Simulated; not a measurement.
**Nudged elastic band run: BH₆O₂PSi**

Input:

```yaml
crystal:
  periodic: [false, false, false]
  atoms:
    - { symbol: B, position_ang: [-0.496873, 2.085827, 0.923303] }
    - { symbol: O, position_ang: [-0.27662, 1.038412, 0.081254] }
    - { symbol: P, position_ang: [1.326372, 0.345913, -0.134135] }
    - { symbol: Si, position_ang: [0.406987, -1.768737, -0.235589] }
    - { symbol: O, position_ang: [-1.110282, -1.584292, -0.927694] }
    - { symbol: H, position_ang: [0.423708, 2.600606, 1.535931] }
    - { symbol: H, position_ang: [-1.653182, 2.459295, 1.013521] }
    - { symbol: H, position_ang: [1.307364, 0.439655, -1.577409] }
    - { symbol: H, position_ang: [0.346827, -2.312632, 1.167631] }
    - { symbol: H, position_ang: [1.251128, -2.672412, -1.086004] }
    - { symbol: H, position_ang: [-1.460129, -0.688535, -0.740109] }
basis:
  gaussian: { orbitals: def2-SVP }
hamiltonian:
  xc: pbe
neb:
  order_check: false
  images: 9
  f_tol: 0.03
  max_iterations: 60
  final_atoms:
    - { symbol: B, position_ang: [-0.13520204, 1.47641374, 0.52083535] }
    - { symbol: O, position_ang: [0.6074716, 1.24626783, -0.84971459] }
    - { symbol: P, position_ang: [1.34383225, 0.17513073, 0.53648143] }
    - { symbol: Si, position_ang: [0.18048326, -1.70133251, -0.05313683] }
    - { symbol: O, position_ang: [-1.40037669, -1.37894525, -0.51020754] }
    - { symbol: H, position_ang: [0.12848149, 2.54679547, 1.0364616] }
    - { symbol: H, position_ang: [-1.30052433, 1.11822618, 0.46653059] }
    - { symbol: H, position_ang: [1.23810571, 1.97533151, -1.02389743] }
    - { symbol: H, position_ang: [0.30872241, -2.52910507, 1.20589398] }
    - { symbol: H, position_ang: [0.82562585, -2.44277678, -1.18710429] }
    - { symbol: H, position_ang: [-1.7313195, -0.54290585, -0.12144226] }
  initial_path:
    images:
      - { positions_ang: [[-0.496873, 2.085827, 0.923303], [-0.27662, 1.038412, 0.081254], [1.326372, 0.345913, -0.134135], [0.406987, -1.768737, -0.235589], [-1.110282, -1.584292, -0.927694], [0.423708, 2.600606, 1.535931], [-1.653182, 2.459295, 1.013521], [1.307364, 0.439655, -1.577409], [0.346827, -2.312632, 1.167631], [1.251128, -2.672412, -1.086004], [-1.460129, -0.688535, -0.740109]] }
      - { positions_ang: [[-0.45638401, 2.07787187, 0.82832908], [-0.11782849, 1.0701869, -0.00344468], [1.27894867, 0.28793475, 0.05245163], [0.39292497, -1.75114289, -0.23469777], [-1.17564055, -1.60908185, -0.75203676], [0.36078289, 2.69860078, 1.4113912], [-1.61561703, 2.33886437, 0.92033558], [1.35857568, 0.4473877, -1.3221435], [0.44369821, -2.43186229, 1.00601975], [1.11761941, -2.45795458, -1.19818408], [-1.52177977, -0.72770476, -0.68732045]] }
      - { positions_ang: [[-0.41589502, 2.06991674, 0.73335516], [0.04096303, 1.1019618, -0.08814335], [1.23152535, 0.22995651, 0.23903826], [0.37886295, -1.73354878, -0.23380654], [-1.2409991, -1.63387169, -0.57637953], [0.29785779, 2.79659557, 1.2868514], [-1.57805206, 2.21843374, 0.82715016], [1.40978737, 0.4551204, -1.06687801], [0.54056942, -2.55109259, 0.84440851], [0.98411082, -2.24349716, -1.31036416], [-1.58343054, -0.76687452, -0.63453189]] }
      - { positions_ang: [[-0.37540603, 2.0619616, 0.63838123], [0.19975454, 1.1337367, -0.17284203], [1.18410202, 0.17197826, 0.42562489], [0.36480092, -1.71595467, -0.23291531], [-1.30635765, -1.65866154, -0.40072229], [0.23493268, 2.89459035, 1.16231161], [-1.54048709, 2.09800311, 0.73396474], [1.46099905, 0.4628531, -0.81161251], [0.63744063, -2.67032288, 0.68279726], [0.85060223, -2.02903975, -1.42254424], [-1.64508131, -0.80604428, -0.58174334]] }
      - { positions_ang: [[-0.33491705, 2.05400647, 0.54340731], [0.35854605, 1.1655116, -0.25754071], [1.13667869, 0.11400001, 0.61221152], [0.3507389, -1.69836055, -0.23202408], [-1.3717162, -1.68345139, -0.22506506], [0.17200758, 2.99258513, 1.03777181], [-1.50292212, 1.97757248, 0.64077932], [1.51221074, 0.47058579, -0.55634701], [0.73431184, -2.78955318, 0.52118601], [0.71709364, -1.81458233, -1.53472432], [-1.70673208, -0.84521404, -0.52895478]] }
      - { positions_ang: [[-0.29442806, 2.04605134, 0.44843339], [0.51733757, 1.1972865, -0.34223938], [1.08925537, 0.05602177, 0.79879814], [0.33667687, -1.68076644, -0.23113285], [-1.43707475, -1.70824124, -0.04940782], [0.10908247, 3.09057991, 0.91323201], [-1.46535715, 1.85714185, 0.5475939], [1.56342242, 0.47831849, -0.30108151], [0.83118305, -2.90878347, 0.35957476], [0.58358505, -1.60012491, -1.64690441], [-1.76838285, -0.88438381, -0.47616623]] }
      - { positions_ang: [[-0.26258286, 1.93212382, 0.46291378], [0.53536437, 1.20708277, -0.44373443], [1.14017074, 0.07984356, 0.7463348], [0.30543815, -1.68487966, -0.19553365], [-1.42973513, -1.64238204, -0.14156776], [0.11296228, 2.98182302, 0.93787793], [-1.43239059, 1.70935872, 0.53138124], [1.49835908, 0.7777211, -0.4456447], [0.72669092, -2.83284779, 0.52883861], [0.63199321, -1.76865528, -1.55494438], [-1.76097018, -0.81608821, -0.40522143]] }
      - { positions_ang: [[-0.23073765, 1.8181963, 0.47739417], [0.55339118, 1.21687903, -0.54522947], [1.19108612, 0.10366535, 0.69387146], [0.27419943, -1.68899287, -0.15993445], [-1.42239552, -1.57652284, -0.23372771], [0.11684208, 2.87306613, 0.96252385], [-1.39942402, 1.56157559, 0.51516857], [1.43329573, 1.0771237, -0.59020788], [0.62219879, -2.75691211, 0.69810245], [0.68040137, -1.93718566, -1.46298436], [-1.75355751, -0.74779262, -0.33427664]] }
      - { positions_ang: [[-0.19889245, 1.70426878, 0.49187456], [0.57141799, 1.2266753, -0.64672451], [1.24200149, 0.12748714, 0.64140812], [0.2429607, -1.69310608, -0.12433524], [-1.41505591, -1.51066365, -0.32588765], [0.12072189, 2.76430924, 0.98716976], [-1.36645746, 1.41379245, 0.49895591], [1.36823239, 1.3765263, -0.73477106], [0.51770667, -2.68097643, 0.86736629], [0.72880953, -2.10571603, -1.37102434], [-1.74614484, -0.67949703, -0.26333184]] }
      - { positions_ang: [[-0.16704725, 1.59034126, 0.50635495], [0.5894448, 1.23647156, -0.74821955], [1.29291687, 0.15130894, 0.58894477], [0.21172198, -1.6972193, -0.08873604], [-1.4077163, -1.44480445, -0.4180476], [0.12460169, 2.65555236, 1.01181568], [-1.3334909, 1.26600932, 0.48274325], [1.30316905, 1.67592891, -0.87933424], [0.41321454, -2.60504075, 1.03663013], [0.77721769, -2.27424641, -1.27906432], [-1.73873217, -0.61120144, -0.19238705]] }
      - { positions_ang: [[-0.13520204, 1.47641374, 0.52083535], [0.6074716, 1.24626783, -0.84971459], [1.34383225, 0.17513073, 0.53648143], [0.18048326, -1.70133251, -0.05313683], [-1.40037669, -1.37894525, -0.51020754], [0.12848149, 2.54679547, 1.0364616], [-1.30052433, 1.11822618, 0.46653059], [1.23810571, 1.97533151, -1.02389743], [0.30872241, -2.52910507, 1.20589398], [0.82562585, -2.44277678, -1.18710429], [-1.7313195, -0.54290585, -0.12144226]] }
```

Command:

```bash
$ dft run input.yaml --threads 2 --pin off --max-ram 3072MiB --backend cpu --events-out ev --progress --plain --runs-dir out
```

Output, in part (warnings, iteration lines, the closing report on the highest movable image, with atoms numbered from 0):

```
NEB end point (image 0): max|allowed force component| = 1.240e-2 eV/Å (the criterion of neb.relax_end_points is 1.000e-2)
NEB end point (image 10): max|allowed force component| = 6.189e-3 eV/Å (the criterion of neb.relax_end_points is 1.000e-2)
NEB iter   1: max|band force component| = 1.373e1 eV/Å  barrier→ = 4.5841 eV  barrier← = 3.6528 eV  Δτ_max = 0.2000 Å  (309 SCF iters)
NEB iter   2: max|band force component| = 4.588e0 eV/Å  barrier→ = 2.8987 eV  barrier← = 1.9675 eV  Δτ_max = 0.1993 Å  (305 SCF iters)
NEB iter   3: max|band force component| = 2.272e0 eV/Å  barrier→ = 2.4227 eV  barrier← = 1.4915 eV  Δτ_max = 0.2000 Å  (296 SCF iters)
NEB iter   4: max|band force component| = 1.347e0 eV/Å  barrier→ = 2.4315 eV  barrier← = 1.5002 eV  Δτ_max = 0.1945 Å  (302 SCF iters)
NEB iter   5: max|band force component| = 9.777e-1 eV/Å  barrier→ = 2.4110 eV  barrier← = 1.4798 eV  Δτ_max = 0.1364 Å  (267 SCF iters)
NEB iter   6: max|band force component| = 5.014e-1 eV/Å  barrier→ = 2.4172 eV  barrier← = 1.4859 eV  Δτ_max = 0.2000 Å  (264 SCF iters)
NEB iter   7: max|band force component| = 1.210e0 eV/Å  barrier→ = 2.4643 eV  barrier← = 1.5330 eV  Δτ_max = 0.1017 Å  (275 SCF iters)
NEB iter   8: max|band force component| = 1.468e0 eV/Å  barrier→ = 2.2000 eV  barrier← = 1.2688 eV  Δτ_max = 0.0506 Å  (260 SCF iters)
NEB iter   9: max|band force component| = 1.360e0 eV/Å  barrier→ = 2.0360 eV  barrier← = 1.1047 eV  Δτ_max = 0.1025 Å  (267 SCF iters)
NEB iter  10: max|band force component| = 1.037e0 eV/Å  barrier→ = 1.7694 eV  barrier← = 0.8381 eV  Δτ_max = 0.1941 Å  (264 SCF iters)
NEB iter  11: max|band force component| = 6.948e-1 eV/Å  barrier→ = 1.5225 eV  barrier← = 0.5913 eV  Δτ_max = 0.1565 Å  (261 SCF iters)
NEB iter  12: max|band force component| = 7.486e-1 eV/Å  barrier→ = 1.5384 eV  barrier← = 0.6071 eV  CI = image 7  Δτ_max = 0.1993 Å  (266 SCF iters)
NEB iter  13: max|band force component| = 2.185e0 eV/Å  barrier→ = 1.8582 eV  barrier← = 0.9269 eV  CI = image 7  Δτ_max = 0.1002 Å  (266 SCF iters)
NEB iter  14: max|band force component| = 1.641e0 eV/Å  barrier→ = 1.8934 eV  barrier← = 0.9622 eV  CI = image 7  Δτ_max = 0.1756 Å  (267 SCF iters)
NEB iter  15: max|band force component| = 1.885e0 eV/Å  barrier→ = 2.2805 eV  barrier← = 1.3492 eV  CI = image 7  Δτ_max = 0.1996 Å  (268 SCF iters)
NEB iter  16: max|band force component| = 2.352e0 eV/Å  barrier→ = 2.3542 eV  barrier← = 1.4229 eV  CI = image 7  Δτ_max = 0.1981 Å  (268 SCF iters)
NEB iter  17: max|band force component| = 3.638e-1 eV/Å  barrier→ = 2.1819 eV  barrier← = 1.2507 eV  CI = image 7  Δτ_max = 0.1660 Å  (262 SCF iters)
NEB iter  18: max|band force component| = 2.012e-1 eV/Å  barrier→ = 2.1625 eV  barrier← = 1.2312 eV  CI = image 7  Δτ_max = 0.0656 Å  (257 SCF iters)
NEB iter  19: max|band force component| = 3.011e-1 eV/Å  barrier→ = 2.1536 eV  barrier← = 1.2223 eV  CI = image 7  Δτ_max = 0.0329 Å  (257 SCF iters)
NEB iter  20: max|band force component| = 2.563e-1 eV/Å  barrier→ = 2.1508 eV  barrier← = 1.2195 eV  CI = image 7  Δτ_max = 0.0329 Å  (262 SCF iters)
NEB iter  21: max|band force component| = 1.072e-1 eV/Å  barrier→ = 2.1479 eV  barrier← = 1.2167 eV  CI = image 7  Δτ_max = 0.0658 Å  (261 SCF iters)
NEB iter  22: max|band force component| = 6.896e-2 eV/Å  barrier→ = 2.1428 eV  barrier← = 1.2116 eV  CI = image 7  Δτ_max = 0.0658 Å  (266 SCF iters)
NEB iter  23: max|band force component| = 6.612e-2 eV/Å  barrier→ = 2.1384 eV  barrier← = 1.2071 eV  CI = image 7  Δτ_max = 0.0655 Å  (269 SCF iters)
NEB iter  24: max|band force component| = 6.591e-2 eV/Å  barrier→ = 2.1344 eV  barrier← = 1.2031 eV  CI = image 7  Δτ_max = 0.0329 Å  (260 SCF iters)
NEB iter  25: max|band force component| = 1.280e-1 eV/Å  barrier→ = 2.1323 eV  barrier← = 1.2010 eV  CI = image 7  Δτ_max = 0.0164 Å  (262 SCF iters)
NEB iter  26: max|band force component| = 6.010e-2 eV/Å  barrier→ = 2.1311 eV  barrier← = 1.1999 eV  CI = image 7  Δτ_max = 0.0333 Å  (266 SCF iters)
NEB iter  27: max|band force component| = 3.814e-1 eV/Å  barrier→ = 2.1287 eV  barrier← = 1.1974 eV  CI = image 7  Δτ_max = 0.0164 Å  (255 SCF iters)
NEB iter  28: max|band force component| = 1.872e-1 eV/Å  barrier→ = 2.1275 eV  barrier← = 1.1962 eV  CI = image 7  Δτ_max = 0.0329 Å  (255 SCF iters)
NEB iter  29: max|band force component| = 8.754e-2 eV/Å  barrier→ = 2.1252 eV  barrier← = 1.1939 eV  CI = image 7  Δτ_max = 0.0657 Å  (266 SCF iters)
NEB iter  30: max|band force component| = 1.211e-1 eV/Å  barrier→ = 2.1208 eV  barrier← = 1.1895 eV  CI = image 7  Δτ_max = 0.0329 Å  (264 SCF iters)
NEB iter  31: max|band force component| = 8.474e-2 eV/Å  barrier→ = 2.1188 eV  barrier← = 1.1875 eV  CI = image 7  Δτ_max = 0.0329 Å  (266 SCF iters)
NEB iter  32: max|band force component| = 5.516e-2 eV/Å  barrier→ = 2.1169 eV  barrier← = 1.1856 eV  CI = image 7  Δτ_max = 0.0329 Å  (266 SCF iters)
NEB iter  33: max|band force component| = 1.148e-1 eV/Å  barrier→ = 2.1151 eV  barrier← = 1.1839 eV  CI = image 7  Δτ_max = 0.0165 Å  (265 SCF iters)
NEB iter  34: max|band force component| = 5.802e-2 eV/Å  barrier→ = 2.1143 eV  barrier← = 1.1830 eV  CI = image 7  Δτ_max = 0.0330 Å  (268 SCF iters)
NEB iter  35: max|band force component| = 2.198e-1 eV/Å  barrier→ = 2.1127 eV  barrier← = 1.1814 eV  CI = image 7  Δτ_max = 0.0164 Å  (264 SCF iters)
NEB iter  36: max|band force component| = 1.238e-1 eV/Å  barrier→ = 2.1119 eV  barrier← = 1.1807 eV  CI = image 7  Δτ_max = 0.0165 Å  (273 SCF iters)
NEB iter  37: max|band force component| = 1.478e-1 eV/Å  barrier→ = 2.1112 eV  barrier← = 1.1799 eV  CI = image 7  Δτ_max = 0.0082 Å  (268 SCF iters)
NEB iter  38: max|band force component| = 9.690e-2 eV/Å  barrier→ = 2.1108 eV  barrier← = 1.1796 eV  CI = image 7  Δτ_max = 0.0164 Å  (250 SCF iters)
NEB iter  39: max|band force component| = 1.169e-1 eV/Å  barrier→ = 2.1101 eV  barrier← = 1.1789 eV  CI = image 7  Δτ_max = 0.0329 Å  (269 SCF iters)
NEB iter  40: max|band force component| = 1.334e-1 eV/Å  barrier→ = 2.1088 eV  barrier← = 1.1775 eV  CI = image 7  Δτ_max = 0.0659 Å  (268 SCF iters)
NEB iter  41: max|band force component| = 2.996e-1 eV/Å  barrier→ = 2.1064 eV  barrier← = 1.1752 eV  CI = image 7  Δτ_max = 0.0330 Å  (259 SCF iters)
NEB iter  42: max|band force component| = 1.858e-1 eV/Å  barrier→ = 2.1053 eV  barrier← = 1.1741 eV  CI = image 7  Δτ_max = 0.0665 Å  (264 SCF iters)
NEB iter  43: max|band force component| = 1.289e-1 eV/Å  barrier→ = 2.1040 eV  barrier← = 1.1727 eV  CI = image 7  Δτ_max = 0.0657 Å  (262 SCF iters)
NEB iter  44: max|band force component| = 5.252e-1 eV/Å  barrier→ = 2.1030 eV  barrier← = 1.1717 eV  CI = image 7  Δτ_max = 0.0329 Å  (264 SCF iters)
NEB iter  45: max|band force component| = 2.596e-1 eV/Å  barrier→ = 2.1022 eV  barrier← = 1.1710 eV  CI = image 7  Δτ_max = 0.0658 Å  (266 SCF iters)
NEB iter  46: max|band force component| = 9.371e-2 eV/Å  barrier→ = 2.1016 eV  barrier← = 1.1703 eV  CI = image 7  Δτ_max = 0.1312 Å  (265 SCF iters)
NEB iter  47: max|band force component| = 1.500e-1 eV/Å  barrier→ = 2.1010 eV  barrier← = 1.1697 eV  CI = image 7  Δτ_max = 0.0557 Å  (268 SCF iters)
NEB iter  48: max|band force component| = 1.142e-1 eV/Å  barrier→ = 2.1004 eV  barrier← = 1.1692 eV  CI = image 7  Δτ_max = 0.0341 Å  (265 SCF iters)
NEB iter  49: max|band force component| = 8.653e-2 eV/Å  barrier→ = 2.0999 eV  barrier← = 1.1686 eV  CI = image 7  Δτ_max = 0.0651 Å  (265 SCF iters)
NEB iter  50: max|band force component| = 5.766e-2 eV/Å  barrier→ = 2.0993 eV  barrier← = 1.1680 eV  CI = image 7  Δτ_max = 0.0276 Å  (264 SCF iters)
NEB iter  51: max|band force component| = 6.664e-2 eV/Å  barrier→ = 2.0986 eV  barrier← = 1.1674 eV  CI = image 7  Δτ_max = 0.0138 Å  (268 SCF iters)
NEB iter  52: max|band force component| = 6.487e-2 eV/Å  barrier→ = 2.0983 eV  barrier← = 1.1670 eV  CI = image 7  Δτ_max = 0.0069 Å  (270 SCF iters)
NEB iter  53: max|band force component| = 3.444e-2 eV/Å  barrier→ = 2.0981 eV  barrier← = 1.1668 eV  CI = image 7  Δτ_max = 0.0069 Å  (249 SCF iters)
NEB iter  54: max|band force component| = 2.200e-2 eV/Å  barrier→ = 2.0979 eV  barrier← = 1.1666 eV  CI = image 7  Δτ_max = 0.0000 Å  (532 SCF iters)
Total energy: -22010.85379403 eV, -808.8839574381 hartree
Atom 0 at    -0.248571     1.685448     0.638860 Å, force    -0.002487     0.002545     0.006828 eV/Å
Atom 1 at     0.058609     1.257345    -0.726006 Å, force    -0.000182    -0.002868     0.001599 eV/Å
Atom 2 at     1.257888     0.314549     0.501552 Å, force     0.005031     0.005118    -0.006496 eV/Å
Atom 3 at     0.248146    -1.668574    -0.112550 Å, force    -0.006041     0.001223    -0.001289 eV/Å
Atom 4 at    -1.368010    -1.334329    -0.385792 Å, force    -0.005569    -0.009396    -0.002515 eV/Å
Atom 5 at     0.178231     2.758349     1.026344 Å, force     0.000059    -0.000798    -0.000281 eV/Å
Atom 6 at    -1.237178     1.136749     1.093363 Å, force     0.001508    -0.001428     0.000203 eV/Å
Atom 7 at     1.354166     1.108299    -0.855543 Å, force    -0.003375     0.000649    -0.001013 eV/Å
Atom 8 at     0.346650    -2.678630     0.989468 Å, force    -0.001684     0.001263     0.001581 eV/Å
Atom 9 at     0.971864    -2.172090    -1.334195 Å, force     0.001585    -0.003041     0.002217 eV/Å
Atom 10 at    -1.496496    -0.464016    -0.814801 Å, force     0.011153     0.006733    -0.000834 eV/Å
Dipole moment:     0.332254    -0.200465    -0.152478 e Å
```

It converged. Beside the main top the profile has a ripple of under 15 meV (maxima at images 4, 7), which may be a very shallow well or noise. A vibrational analysis at the climbing image gives one clearly imaginary mode, 1316i cm⁻¹, and a faint second one (14i cm⁻¹) that may be numerical noise or a soft torsion: probably a first-order saddle point. The orbitals stay closed-shell, which can raise the energy where a bond breaks towards radicals; this wasn't checked here.

Final band (atoms are numbered from 1 in the order of the input):

| image | path coordinate (Å) | energy (kJ/mol) | P3–H8 (Å) | B1–P3 (Å) | O2–H8 (Å) |
| --- | --- | --- | --- | --- | --- |
| 0 | 0.00 | 0.0 | 1.45 | 2.73 | 2.37 |
| 1 | 0.59 | 0.5 | 1.45 | 2.74 | 2.38 |
| 2 | 1.19 | 9.0 | 1.45 | 2.76 | 2.42 |
| 3 | 1.78 | 35.5 | 1.44 | 2.63 | 2.43 |
| 4 | 2.38 | 57.7 | 1.44 | 2.37 | 2.42 |
| 5 | 2.98 | 57.2 | 1.43 | 2.07 | 2.41 |
| 6 | 3.58 | 112.6 | 1.42 | 2.05 | 1.96 |
| 7 | 4.18 | 202.4 | 1.58 | 2.04 | 1.31 |
| 8 | 4.81 | 121.8 | 2.12 | 1.99 | 0.98 |
| 9 | 5.44 | 95.3 | 2.39 | 1.97 | 0.98 |
| 10 | 6.07 | 89.9 | 2.38 | 1.97 | 0.98 |

Run time: 16 min on 2 threads of Intel(R) Xeon(R) Platinum 8259CL CPU @ 2.50GHz (Skylake/Cascade Lake), with other jobs on the host, peak memory 0.17 GiB.
